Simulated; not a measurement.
`COB(N)O[SiH3]` + H₂O → `COB(O)O[SiH3]` + NH₃  (formal hydrolysis of a B–N bond)

Calculated with an electronic-structure code (gas phase, PBE0-D4/def2-TZVP geometries, no zero-point term in ΔE). CCSD(T)/CBS adds triple-zeta CCSD(T) − MP2 to the extrapolated MP2 energy (def2 sets, frozen cores). This one scheme is used for every species. DFT in def2-TZVPP. B3LYP here is the variant with VWN-RPA as its local correlation; programs differ in this. Each species was taken in one conformer, which may not be the lowest.

```
             level  ΔE (kcal/mol)  difference from CCSD(T)/CBS
            PBE-D4           -4.7                         -0.1
         r2SCAN-D4           -5.6                         -1.0
           PBE0-D4           -4.5                          0.1
          B3LYP-D4           -4.7                         -0.1
           ωB97X-V           -5.2                         -0.6
           ωB97M-V           -5.2                         -0.6
            B2PLYP           -5.4                         -0.8
               PBE           -5.2                         -0.6
            r2SCAN           -5.8                         -1.2
              PBE0           -5.0                         -0.4
             B3LYP           -5.5                         -0.9
     HF/def2-TZVPP           -6.2                         -1.6
    MP2/def2-TZVPP           -4.9                         -0.3
SCS-MP2/def2-TZVPP           -5.3                         -0.7
   CCSD/def2-TZVPP           -5.4                         -0.8
CCSD(T)/def2-TZVPP           -5.4                         -0.8
     HF/def2-QZVPP           -6.2                         -1.6
    MP2/def2-QZVPP           -4.4                          0.2
SCS-MP2/def2-QZVPP           -4.8                         -0.2
      HF/CBS(def2)           -6.2                         -1.6
     MP2/CBS(def2)           -4.0                          0.6
    CCSD/CBS(def2)           -4.5                          0.1
       CCSD(T)/CBS           -4.6                            0
```

Largest T1 diagnostic among the species: 0.012.

In def2-TZVPP, CCSD(T) changes the Hartree–Fock value by +0.8 kcal/mol (the triples alone add −0.0 kcal/mol) and MP2 changes it by +1.4 kcal/mol. The D4 term adds +0.8 kcal/mol with B3LYP and +0.4 kcal/mol with PBE0; it sums over pairs of atoms, weighted by their polarisabilities, and B3LYP, whose exchange is more repulsive, gets the larger term.

CCSD(T)/CBS has its own doubt, a few kJ/mol and more with outer-core shells, so smaller differences from it don't rank the levels.

Wall-clock times of runs on species here (3 to 14 atoms): B97M-V/def2-TZVPP single point (2 runs), 0.55 to 1.2 s each on 2 threads; B3LYP-D4/def2-TZVPP single point (4 runs), 0.25 to 7 s each on 2 threads, plus one NVIDIA H100 GPU for 2 of the runs; wB97X-V/def2-TZVPP single point (4 runs), 0.5 to 7.5 s each on 2 threads, plus one NVIDIA H100 GPU for 2 of the runs; CCSD(T)/def2-TZVPP single point (4 runs), 0.3 to 6.5 s each on 2 threads, plus one NVIDIA H100 GPU for 2 of the runs; CCSD(T)/def2-QZVPP single point (2 runs), 1.4 to 10 s each on 2 threads; PBE0-D4/def2-TZVP relaxation (4 runs), 0.8 to 58 s each on 2 threads, plus one NVIDIA H100 GPU for 2 of the runs. The processor was AMD EPYC 7R13 (where recorded). Some hosts and some GPUs were shared, and the program was a development build.
